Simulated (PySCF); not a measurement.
C3H6NO, charge -1, singlet, geometry from GFN2-xTB (a state made from the parent by changing its charge) (in this run its highest filled SCF level lies above zero, so its values depend strongly on the basis, on diffuse functions most of all). Base run: HF/STO-3G run with PySCF.

Here is a job for PySCF.
```python
from pyscf import gto, scf

mol = gto.M(
    atom='''
C     1.686782    0.213146    0.659162
N     0.866048    0.178313   -0.509065
C    -0.413822   -0.032492   -0.405339
C    -1.055352   -0.249012    1.010670
O    -1.196311   -0.077274   -1.376735
H     2.719674    0.402550    0.338236
H     1.417861    1.013374    1.377263
H     1.694100   -0.733630    1.235282
H    -2.126355   -0.408964    0.895057
H    -0.889235    0.625205    1.643120
H    -0.613536   -1.118384    1.501417
''',
    basis='sto-3g',
    charge=-1,
    spin=0,
    verbose=4,
)

mf = scf.RHF(mol)
mf.kernel()
mo_i, mo_e, stable_i, stable_e = mf.stability(internal=True, external=True, return_status=True, nroots=6, tol=1e-6)
print('internally stable:', stable_i, ' externally stable:', stable_e)
if not stable_e:
    umf = mf.to_uhf() if not hasattr(mf, 'xc') else mf.to_uks()
    umf.scf_summary = {}
    umf.kernel(umf.make_rdm1(mo_e, umf.mo_occ))
mf.analyze()
```

The bond that is stretched is that between atoms 9 and 4. A test that says stable can miss a lower solution.

Variants of this job, named by their change:

```json
[
 {"change": "base", "ΔE vs base (kcal/mol)": "0.000", "<S^2>": "0.000", "E after following the instability (Eh)": "-243.08453", "<S^2> there": "0.14", "HOMO-LUMO gap (eV)": "15.15", "stability test says": "external instability"},
 {"change": "bond × 1.25", "ΔE vs base (kcal/mol)": "27.00", "<S^2>": "0.000", "E after following the instability (Eh)": "-243.04159", "<S^2> there": "0.15", "HOMO-LUMO gap (eV)": "15.14", "stability test says": "external instability"},
 {"change": "bond × 1.5", "ΔE vs base (kcal/mol)": "75.8", "<S^2>": "0.000", "E after following the instability (Eh)": "-242.96516", "<S^2> there": "0.19", "HOMO-LUMO gap (eV)": "12.41", "stability test says": "external instability"},
 {"change": "bond × 1.8", "ΔE vs base (kcal/mol)": "134.5", "<S^2>": "0.000", "E after following the instability (Eh)": "-242.91980", "<S^2> there": "0.74", "HOMO-LUMO gap (eV)": "9.45", "stability test says": "external instability"},
 {"change": "bond × 2.2", "ΔE vs base (kcal/mol)": "195.8", "<S^2>": "0.000", "E after following the instability (Eh)": "-242.90348", "<S^2> there": "0.95", "HOMO-LUMO gap (eV)": "7.38", "stability test says": "external instability"},
 {"change": "bond × 3.0", "ΔE vs base (kcal/mol)": "257.7", "<S^2>": "0.000", "E after following the instability (Eh)": "-242.89892", "<S^2> there": "1.01", "HOMO-LUMO gap (eV)": "5.06", "stability test says": "external instability"}
]
```

Where a bond breaks into two radicals, a solution with restricted orbitals usually stops being the lowest and lies too high; an unrestricted one lies lower at the price of spin contamination, which <S^2> shows.
